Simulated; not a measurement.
```yaml
crystal:
  periodic: [false, false, false]
  atoms:
    - {symbol: Zr, position_ang: [-0.701217, -0.099831, -2.025988]}
    - {symbol: N, position_ang: [-0.188821, -0.255162, -0.072819]}
    - {symbol: C, position_ang: [0.413900, -1.481014, 0.456958]}
    - {symbol: C, position_ang: [1.891998, -1.349018, 0.832032]}
    - {symbol: C, position_ang: [-0.402282, 0.801611, 0.910895]}
    - {symbol: C, position_ang: [-1.103740, 2.017660, 0.308109]}
    - {symbol: H, position_ang: [0.310123, -2.279002, -0.298575]}
    - {symbol: H, position_ang: [-0.166140, -1.820075, 1.338602]}
    - {symbol: H, position_ang: [2.490469, -1.046325, -0.043074]}
    - {symbol: H, position_ang: [2.051186, -0.603189, 1.626624]}
    - {symbol: H, position_ang: [2.282791, -2.312232, 1.198049]}
    - {symbol: H, position_ang: [-1.007689, 0.404357, 1.751066]}
    - {symbol: H, position_ang: [0.560790, 1.124271, 1.350703]}
    - {symbol: H, position_ang: [-0.502676, 2.472330, -0.497977]}
    - {symbol: H, position_ang: [-2.095524, 1.753986, -0.096380]}
    - {symbol: H, position_ang: [-1.259072, 2.794370, 1.071524]}
    - {symbol: F, position_ang: [0.193870, 1.422588, -2.793470]}
    - {symbol: F, position_ang: [-2.598058, 0.203028, -2.165267]}
    - {symbol: F, position_ang: [-0.169918, -1.748335, -2.851004]}
basis:
  gaussian: {orbitals: def2-TZVPD}
total_charge: -1
magnetization: {spin_polarized: true, initial_magnetization: 1}
hamiltonian: {xc: pbe0, dispersion: d4}
scf: {omitted_lower_state_checks: [starts]}
output: {orbitals: {seedname: orbitals}}
```

```sh
$ dft run in.yaml --threads 4 --pin off --events-out ev --progress --plain --max-ram 4787MiB
```

Task: Does this run fit into the memory that it is given?

Result: No. It has 435 basis functions, and the program plans for 6 GiB where 5 GiB are given.

The PBE0-D4/def2-TZVPD single point behind this (19 atoms in its input) lasted 8.5 s of wall time on 4 threads of Arm Neoverse V2. The host was shared with other jobs. The program was a development build.
